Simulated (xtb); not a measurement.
Intended: C2F3 (SMILES F[C]=C(F)F), doublet, at a GFN2-xTB geometry, atoms displaced at random by about 0.06 Å a coordinate, GFN2-xTB (xtb).

xtb was given this input:
```
$ xtb mol.xyz --gfn 2 --chrg 0 --uhf 1 --opt --iterations 3 --json

# file mol.xyz
5

C     -0.04617566     0.24835190     0.95618239
C     -0.01506558     0.12640628    -0.29265861
F     -0.12053677    -0.77095141     1.69360396
F      0.09430239     1.35322800    -1.10302676
F     -0.03441825    -0.90792159    -1.24327372
```

The log (banner, timings and long lists left out):

```
          :  -> SCF convergence          0.1000000E-05 Eh   :
          :  -> wf. convergence          0.1000000E-03 e    :
          :  Broyden damping             0.4000000          :
          :  net charge                          0          :
          :  unpaired electrons                  1          :
          ...................................................

 iter      E             dE          RMSdq      gap      omega  full diag
   1    -18.3979594 -0.183980E+02  0.543E+00    5.16       0.0  T
   2    -18.4127467 -0.147873E-01  0.286E+00    5.19       1.0  T
   3    -18.4131984 -0.451743E-03  0.109E+00    5.23       1.0  T

   *** convergence criteria cannot be satisfied within 3 iterations ***

         #    Occupation            Energy/Eh            Energy/eV
      -------------------------------------------------------------
         1        2.0000           -0.9268685             -25.2214
       ...           ...                  ...                  ...
         9        2.0000           -0.5853829             -15.9291
        10        2.0000           -0.5821589             -15.8414
        11        2.0000           -0.5367535             -14.6058
        12        2.0000           -0.5292320             -14.4011
        13        2.0000           -0.5146901             -14.0054
        14        2.0000           -0.4746863             -12.9169
ERROR STOP

Error termination. Backtrace:
        15        1.0000           -0.4544882             -12.3673 (HOMO)
        16                         -0.2622871              -7.1372 (LUMO)
        17                         -0.1356429              -3.6910
        18                         -0.0558574              -1.5200
        19                          0.2982786               8.1166
        20                          0.7589507              20.6521
      -------------------------------------------------------------
                  HL-Gap            0.1922011 Eh            5.2301 eV
             Fermi-level           -0.4114875 Eh          -11.1971 eV

########################################################################
[ERROR] Program stopped due to fatal error
-3- Single point calculation terminated
-2- xtb_calculator_singlepoint: Electronic structure method terminated
-1- scf: Self consistent charge iterator did not converge
########################################################################

abnormal termination of xtb
```

**Question.** Find the mistake and give the fix.

**Answer.** --iterations 3 is too few SCF cycles. The run doesn't converge: `-1- scf: Self consistent charge iterator did not converge`. Mend: leave the default.
```diff
-$ xtb mol.xyz --gfn 2 --chrg 0 --uhf 1 --opt --iterations 3 --json
+$ xtb mol.xyz --gfn 2 --chrg 0 --uhf 1 --opt --json
```
The mended run converges to -18.33127 Eh.
